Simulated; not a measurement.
A set of 12 reactions (ligand exchange), with CCSD(T)/CBS values in kJ/mol:

| reaction | ΔE |
| --- | --- |
| `CBC=[Se]` + `NCF` → `CBNCF` + `C=[Se]` | -104.2 |
| `C=C[SiH](N)Cl` + CH₃SH → `CS[SiH](N)Cl` + `C=C` | -54.9 |
| `[O]=[Mo](=[O])([OH])[OH]` + HCl → `[O]=[Mo](=[O])([OH])[Cl]` + H₂O | -39.0 |
| `BC(=C)Br` + CH₃SH → `BSC` + `C=CBr` | -78.4 |
| `[NH2][Al]([Cl])[Br]` + CH₃OH → `C[O][Al]([NH2])[Cl]` + HBr | 30.6 |
| `C[O][In]([Cl])[Cl]` + HBr → `C[O][In]([Cl])[Br]` + HCl | -22.2 |
| `C[SiH](S)O[SiH3]` + H₂Se → `C[SiH](S)[SeH]` + `O[SiH3]` | 55.6 |
| `C=C[SiH]1CN1` + `BN` → `BN[SiH]1CN1` + `C=C` | -52.8 |
| `O[Si](F)(F)F` + `N[SiH](O)F` → `O[SiH](F)N[Si](O)(F)F` + H–F | 66.0 |
| `CO[SiH](S)Cl` + HI → `CO[SiH](Cl)I` + H₂S | -24.9 |
| `OBO[SiH2][SiH3]` + H–F → `FBO[SiH2][SiH3]` + H₂O | -13.1 |
| `[SiH3][O][In]([SH])[Cl]` + `C=C[SiH](C)O` → `C=C[SiH](C)O[SiH3]` + `[OH][In]([SH])[Cl]` | -6.9 |

Program: an electronic-structure code. Geometries: PBE0-D4/def2-TZVP. ΔE: electronic, gas phase. CCSD(T)/CBS adds triple-zeta CCSD(T) − MP2 to the extrapolated MP2 energy (def2 sets, frozen cores). This one scheme is used for every species. DFT in def2-TZVPP. B3LYP here is the variant with VWN-RPA as its local correlation; programs differ in this. def2 core potentials past Kr. For Br, I, In, Mo, Se outer-core shells are correlated without core-valence functions, which leaves a few kJ/mol of doubt a bond. Scalar relativity is left out up to krypton. One conformer a species, not always the lowest.

Task: Give the mean, mean absolute and largest difference (level minus CCSD(T)/CBS, kJ/mol) for: PBE-D4, r2SCAN-D4, B3LYP-D4, PBE, r2SCAN, MP2/def2-TZVPP, SCS-MP2/def2-TZVPP, CCSD/def2-TZVPP, CCSD(T)/def2-TZVPP, MP2/def2-QZVPP, SCS-MP2/def2-QZVPP, HF/CBS(def2), MP2/CBS(def2), CCSD/CBS(def2). (Estimate.)

Result: The calculation gave: 
```
             level  mean  mean absolute  largest
            PBE-D4   1.3            6.4     16.3
         r2SCAN-D4   2.0            4.7     12.7
          B3LYP-D4   1.1            3.8      8.8
               PBE   2.3            6.5     14.6
            r2SCAN   2.3            4.7     12.6
    MP2/def2-TZVPP  -0.9            1.9    -12.2
SCS-MP2/def2-TZVPP   0.2            3.1     -5.5
   CCSD/def2-TZVPP   1.8            4.1      8.7
CCSD(T)/def2-TZVPP   1.4            2.9      6.3
    MP2/def2-QZVPP  -1.8            2.6    -16.0
SCS-MP2/def2-QZVPP  -0.5            2.7     -9.0
      HF/CBS(def2)   3.3            9.9     23.1
     MP2/CBS(def2)  -2.4            3.7    -17.7
    CCSD/CBS(def2)   0.3            1.8     -3.7
```

The largest T1 diagnostic in the set is 0.025, for `[O]=[Mo](=[O])([OH])[OH]` (customary mark 0.02).

CCSD(T)/CBS is a level of theory with its own doubt, and the functionals carry their triple-zeta basis error, so these figures describe this set and don't rank the functionals.

Wall times of runs on species here (2 to 16 atoms): PBE-D4/def2-TZVPP single point (42 runs), 0.2 to 7 s each on 2 to 4 threads, plus one NVIDIA H100 GPU for 2 of the runs; B3LYP-D4/def2-TZVPP single point (42 runs), 0.25 to 13 s each on 2 to 4 threads, plus one NVIDIA H100 GPU for 2 of the runs; CCSD(T)/def2-TZVPP single point (42 runs), 0.25 s to 8 min each on 2 to 4 threads, plus one NVIDIA H100 GPU for 7 of the runs; PBE0-D4/def2-TZVP vibrational analysis (33 runs), 0.8 s to 7.6 min each on 2 to 4 threads, plus one NVIDIA H100 GPU for 3 of the runs. They ran on various AMD EPYC, Arm Neoverse and Intel Xeon processors (where recorded). Some hosts and some GPUs were shared, and the program was a development build.
